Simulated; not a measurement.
Values are calculated unless marked as measured or tabulated.
Yb2+, configuration [Xe] 4f14 (the NIST ground configuration). Level of theory: scalar-relativistic Kohn-Sham, r2SCAN, spin-polarised, spherical densities, finite nucleus; meta-GGA in the generalised Kohn-Sham scheme; Fermi nuclear charge, rms radius 5.3108 fm (a radial shooting solver on a logarithmic mesh with Libxc functionals).

Normalised radial functions P(r) = r R(r), r in bohr:

```
   r/bohr * 5s, o 4f, + 6s (the largest magnitude, 1.14, reaches the edge; | marks zero, & curves that meet)
 0.001782                             o+*
 0.002415                             o+*
 0.003273                             o+ *
 0.004436                             o+ *
 0.006011                             o+  *
 0.008213                             o+  *
  0.01113                             o+  *
  0.01508                             o+ *
  0.02044                             &*
  0.02771                            &o
  0.03755                         * + o
  0.05089                       *   + o
  0.06897                        *  + |o
  0.09347                             & o
   0.1267                             | +  o *
   0.1717                             |  +     *o
   0.2327                             |+*             o
   0.3153                   *      +  |                      o
   0.4274                *        +   |                          o
   0.5792                             *+                         o
    0.785                             |     +           *   o
    1.072                             |      +        o        *
    1.453                             +         o         *
     1.97                    +        |     o   *
     2.67              +              |  &
    3.618               +             *o
    4.903                     +       &
    6.645                          +  &
    9.006                             &
```

5s: eigenvalue -71.157 eV, 4 radial nodes at r = 0.0236, 0.0939, 0.245, 0.579 bohr, <r> = 1.21 bohr, 90 % of the charge inside 1.75 bohr. 4f: eigenvalue -17.375 eV, 0 radial nodes, <r> = 0.777 bohr, 90 % of the charge inside 1.36 bohr. 6s (empty): eigenvalue -14.182 eV, 5 radial nodes at r = 0.0236, 0.0938, 0.243, 0.565, 1.45 bohr, <r> = 3.29 bohr, 90 % of the charge inside 4.75 bohr.

Timing: the run behind this took 0.26 s on one thread (processor not recorded).
